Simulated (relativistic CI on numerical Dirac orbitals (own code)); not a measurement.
## Calculated levels, Og¹¹⁴⁺

Computed by Dirac-Coulomb-Breit CI, separate exchange-only KLI orbitals for each configuration, model QED (radiative potential, 1s self-energy scaled to tabulated hydrogen-like ionisation energies up to Z = 110 and extrapolated), unscaled Slater integrals (own radial code, finite nucleus).

CI space (outside the closed core 1s2): 2s², 2s2p, 2p², 2p3s, 2s3s, 2p3p, 2s3p, 2s3d, 2s4s, 2s4p, 2s4d, 2s4f, 2s5s, 2s5p, 2s5d, 3s², 2s5f, 2s5g, 3s3p, 3p². Levels of other configurations are missing.

```tsv
No.	Configuration	Term	J	E (10³ cm⁻¹)	%	Next component (%)
1	2s²	¹S	0	0	95	3 2p² ³P
2	2s2p	³P°	0	1243	100	
3	2s2p	³P°	1	1504	67	33 ¹P°
4	2p²	³P	0	4953	64	31 ¹S
5	2s2p	³P°	2	127824	100	
6	2s2p	¹P°	1	129338	67	33 ³P°
7	2p²	³P	1	130315	100	
8	2p²	¹D	2	130348	66	34 ³P
9	2p²	³P	2	257654	66	34 ¹D
10	2p²	¹S	0	258759	67	33 ³P
11	2s3s	³S	1	300144	100	
12	2s3p	³P°	1	300776	60	30 ¹P°
13	2s3s	¹S	0	300903	96	3 2p3p ³P
14	2s3p	³P°	0	300953	97	3 2p3s ³P°
15	2p3p	³D	1	301683	74	22 ¹P
16	2p3s	³P°	0	301795	97	3 2s3p ³P°
17	2p3s	³P°	1	301845	61	30 ¹P°
18	2p3p	³P	0	303125	64	32 ¹S
19	2s3p	³P°	2	338478	100	
20	2s3p	¹P°	1	338633	67	33 ³P°
21	2s3d	³D	2	338857	60	38 ¹D
22	2s3d	³D	1	338887	99	1 2p3p ³P
23	2p3p	³D	2	339795	49	32 ¹D
24	2p3p	³P	1	339827	49	29 ³S
25	2s3d	³D	3	346049	100	
26	2s3d	¹D	2	346261	61	39 ³D
27	2s4s	³S	1	398664	100	
28	2s4p	³P°	1	398906	67	33 ¹P°
29	2s4s	¹S	0	398946	100	
30	2s4p	³P°	0	398948	100	
31	2s4p	³P°	2	414335	100	
32	2s4p	¹P°	1	414381	67	33 ³P°
33	2s4d	³D	2	414487	61	39 ¹D
34	2s4d	³D	1	414492	100	
35	2s4d	³D	3	417564	100	
36	2s4f	³F°	3	417639	57	43 ¹F°
37	2s4d	¹D	2	417648	61	39 ³D
38	2s4f	³F°	2	417662	100	
39	2s4f	³F°	4	419052	100	
40	2s4f	¹F°	3	419076	57	43 ³F°
41	2p3s	³P°	2	429613	100	
42	2p3s	¹P°	1	429783	67	33 ³P°
43	2p3p	³D	2	430017	50	33 ¹D
44	2p3p	³P	1	430056	50	29 ³S
45	2s5s	³S	1	441663	100	
46	2s5p	³P°	1	441774	67	33 ¹P°
47	2s5s	¹S	0	441792	100	
48	2s5p	³P°	0	441795	100	
49	2s5p	³P°	2	449474	100	
50	2s5p	¹P°	1	449498	67	33 ³P°
51	2s5d	³D	2	449549	61	39 ¹D
52	2s5d	³D	1	449550	100	
53	2s5d	³D	3	451127	100	
54	2s5f	³F°	3	451165	57	43 ¹F°
55	2s5d	¹D	2	451169	61	39 ³D
56	2s5f	³F°	2	451177	100	
57	2s5f	³F°	4	451894	100	
58	2s5g	³G	4	451899	55	45 ¹G
59	2s5g	³G	3	451906	100	
60	2s5f	¹F°	3	451908	57	43 ³F°
61	2s5g	³G	5	452323	100	
62	2s5g	¹G	4	452329	55	45 ³G
63	2p3p	³D	3	467504	100	
64	2p3p	¹P	1	467535	55	37 ³S
65	2p3p	³P	2	468022	66	34 ¹D
66	2p3p	¹S	0	468507	67	33 ³P
```

Energies count from the lowest computed level; ° marks odd parity.

The mean weight of the leading LS term, summed over parents, in these 66 levels is 79 %, and that of the leading jj configuration (from the same eigenvectors) 99 %, so jj coupling describes them better and the LS labels are nominal.

At this charge energies of transitions that change n are usually good to better than 1 %, and those within a shell (Δn = 0) to a few per cent.

LS names give the leading component of a level, which can be under half, so a name can repeat, a term be missing and a line seem to break the LS rules.

Run time: the calculation behind this took 1.3 s (wall time) on one thread (processor not recorded).
